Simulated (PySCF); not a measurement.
Ranking problems on computed properties.

Species are written as SMILES; each is one conformer at its optimised geometry, gas phase, non-relativistic unless stated; the electronic structure was computed with PySCF and density fitting.

Dipoles, sizes and rotational constants follow the conformer. The torsions of the flexible species, by atom-mapped SMILES:
- `[F:1][C@@H:2]1[CH:3]=[CH:4][CH2:5][CH:6]=[C:7]1[C:8]([F:9])([F:10])[F:11]`: C6–C7–C8–F9 -111°
- `[CH3:1][C@@H:2]([C:3]#[C:4][CH2:5][F:6])[C:7]([F:8])=[C:9]([F:10])[F:11]`: C1–C2–C7–F8 91°
- `[CH2+:1][CH:2][Si@@H:3]([SiH3:4])[CH:5]([F:6])[F:7]`: C1–C2–Si3–Si4 110°, C2–Si3–C5–F6 -155°
- `[CH3:1][SiH2:2][Si@H:3]([CH3:4])[F:5]`: C1–Si2–Si3–C4 -145°
- `[CH3:1]/[CH:2]=[CH:3]\[CH:4]=[CH:5]/[S:6][SiH3:7]`: C2–C3–C4–C5 180°, C4–C5–S6–Si7 180°
- `[CH3:1][O:2][Si@H:3]([CH3:4])[O:5][SiH2:6][PH2:7]`: C1–O2–Si3–C4 -60°, O2–Si3–O5–Si6 84°, Si3–O5–Si6–P7 24°, H–P7–Si6–O5 -86°, H–P7–Si6–O5 -178°

The conformers of `F[C@@H]1C=C(C(F)(F)F)[C@H]2C[C@@H]12` aren't listed.

Question: Rank by static isotropic polarisability, lowest first (wB97X-D/def2-SVPD at PBE0-D3(BJ)/def2-SVP geometries).
A. `CN(C)[Si](N(C)C)(N(C)C)N(C)C`
B. `C[C@@H](C#CCF)C(F)=C(F)F`
C. `F[C@@H]1C=C([C@H]2C[C@H]21)C(F)(F)F`
D. `F[C@@H]1C=CCC=C1C(F)(F)F`

Answer: C (78.0 au), D (81.2 au), B (86.0 au), A (154.7 au).

Q: Give the two extremes of that set as polarisability volumes in Å³.

A: `F[C@@H]1C=C(C(F)(F)F)[C@H]2C[C@@H]12`: 11.56 Å³; `CN(C)[Si](N(C)C)(N(C)C)N(C)C`: 22.92 Å³.

Question: Rank by HOMO–LUMO gap, lowest first (wB97X-D/def2-SVPD at PBE0-D3(BJ)/def2-SVP geometries).
A. `F[C@@H]1C=C(C(F)(F)F)[C@H]2C[C@@H]12`
B. `CN(C)[Si](N(C)C)(N(C)C)N(C)C`
C. `C[C@@H](C#CCF)C(F)=C(F)F`
D. `F[C@@H]1C=CCC=C1C(F)(F)F`

Answer: B (9.84 eV), A (10.55 eV), D (10.77 eV), C (11.02 eV).

Q: By how much do the two ends of that ranking differ?

A: By 1.18 eV, between `C[C@@H](C#CCF)C(F)=C(F)F` and `CN(C)[Si](N(C)C)(N(C)C)N(C)C`.

Question: Rank by lowest triplet excitation (Tamm–Dancoff), lowest first (TDA wB97X-D/def2-SVPD at PBE0-D3(BJ)/def2-SVP geometries).
A. `F[C@@H]1C=C(C(F)(F)F)[C@H]2C[C@@H]12`
B. `CN(C)[Si](N(C)C)(N(C)C)N(C)C`
C. `F[C@@H]1C=CCC=C1C(F)(F)F`
D. `C[C@@H](C#CCF)C(F)=C(F)F`

Answer: A (4.10 eV), C (4.41 eV), D (4.51 eV), B (6.02 eV).

Q: By how much do the two ends of that ranking differ?

A: By 1.92 eV, between `CN(C)[Si](N(C)C)(N(C)C)N(C)C` and `F[C@@H]1C=C(C(F)(F)F)[C@H]2C[C@@H]12`.

Question: Rank by smallest rotational constant, lowest first (GFN2-xTB).
A. `C/C=C\C=C/S[SiH3]`
B. `[CH2+][CH][Si@@H]([SiH3])C(F)F` [radical]
C. `C[SiH2][Si@H](C)F`
D. `CO[Si@H](C)O[SiH2]P`

Answer: A (0.557 GHz), D (0.684 GHz), B (0.919 GHz), C (1.392 GHz).

Run times: 8 timed runs behind this (inputs of 14 to 37 atoms) needed 18 s to 5.8 min of wall time each (median 53 s), on 1 to 2 threads of various AMD EPYC, Arm Neoverse and Intel Xeon processors. Among them: TDDFT PBE0/def2-SVPD (2 runs, 14 to 18 atoms), 18 to 48 s each on one thread; TDDFT wB97X-D/def2-SVPD (4 runs, 17 to 37 atoms), 40 s to 5.8 min each on 2 threads. This isn't a like-for-like benchmark. The hosts were shared with other jobs, which can slow a run.
